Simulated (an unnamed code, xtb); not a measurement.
One start relaxed at several levels (xtb for GFN2-xTB, else the unnamed code in def2-TZVPD; correlated levels with the program's default frozen cores; the unnamed code runs restricted): [GeH3(OH)2]−, start shape: trigonal bipyramidal, trans O/O.

```xyz
8

Ge     0.0000     0.0000     0.0000
O      0.5666     1.2010     1.2642
H      0.7397     0.8229     2.1405
O     -0.5666    -1.2010    -1.2642
H     -0.7397    -0.8229    -2.1405
H     -0.0786     1.0951    -1.0051
H     -1.1848    -0.3255     0.8402
H      1.2634    -0.7697     0.1650
```
Charge -1, spin multiplicity 1.

MP2 started from a stationary point reached with PBE0-D3(BJ)/def2-TZVPD. The start has about Cs symmetry, which a relaxation tends to keep; saddle points are then followed down their imaginary modes, and whether a run stops on one can hang on numerical noise. Bonds are judged by distance (1.2 times the sum of covalent radii, 1.32 for bridging hydrogen, 1.5 where pieces are held stiffly; atoms across a flat four-ring of two O, N, S or halogen bridges, and doubly bridged s-block atoms, are not joined).

| level | first stationary point | lowering from it (kcal/mol) | final structure | point group | Ge–O bonds (Å) | Ge–H bonds (Å) | O–H bonds (Å) | lowest mode (cm⁻¹) | rough cost (core-s, shared machine) |
|---|---|---|---|---|---|---|---|---|---|
| GFN2-xTB | first-order saddle, 259i cm⁻¹ | 0.9 | same bonds, trigonal bipyramidal, trans O/O | C2 | 1.971 to 1.972 | 1.510 to 1.531 | 0.954 | 133 | - |
| PBE0-D3(BJ) | first-order saddle, 150i cm⁻¹ | 0.3 | same bonds, trigonal bipyramidal, trans O/O | C2 | 1.963 | 1.559 to 1.566 | 0.960 | 90 | 500 |
| MP2 | first-order saddle, 163i cm⁻¹ | 0.3 | same bonds, trigonal bipyramidal, trans O/O | C2 | ___ | ___ | ___ | 97 | 1000 (from a pre-relaxed start) |

Q: Estimate the withheld MP2 entries.

A: 
- MP2, Ge–O bonds (Å): 1.968
- MP2, Ge–H bonds (Å): 1.548 to 1.553
- MP2, O–H bonds (Å): 0.967

GFN2-xTB: Another start of this set ends 2.01 kcal/mol lower at this level (trigonal bipyramidal, trans H/O; that end against this one: Ge–H 1.50/1.52/2.09 against 1.51/1.53 Å; Ge–O 1.79/1.84 against 1.97 Å; sorted bond angles differing by up to 83°; C1).
